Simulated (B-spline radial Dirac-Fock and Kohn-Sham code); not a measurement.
# Binding energies of Pu⁷⁸⁺ at several levels of theory

System: plutonium as Pu⁷⁸⁺, [Ne] 3s2 3p4.

The density-functional columns are spherical, spin-unpolarised Dirac-Kohn-Sham results without Breit or QED terms: −ε is minus the orbital energy of the initial state and ΔSCF the difference of two total energies. The reference in the last column comes from multi-electron Dirac-Fock with separately optimised hole states, Breit and Lamb-shift corrections added in first order. All numbers are from a radial B-spline solver, in eV; a selection of levels is shown. For the 1s level of heavy atoms much of the gap between ΔSCF and the reference is the Breit and QED part, -790.6 eV here; for other levels the error of the functional can be larger.

| level | LDA −ε | LDA ΔSCF | Dirac-Fock |
| --- | --- | --- | --- |
| K | 129062.9 | 129928.8 | 129135.4 |
| L1 | 29942.7 | 30155.1 | 30154.0 |
| L2 | 29257.5 | 29522.7 | 29384.5 |
| M1 | 11927.8 | 12014.5 | 12005.4 |
| M2,3 | 10890.2 | 10976.6 | 10951.3 |

Values without a named source are computed, but for edge energies of neutral atoms, which are taken from tables.
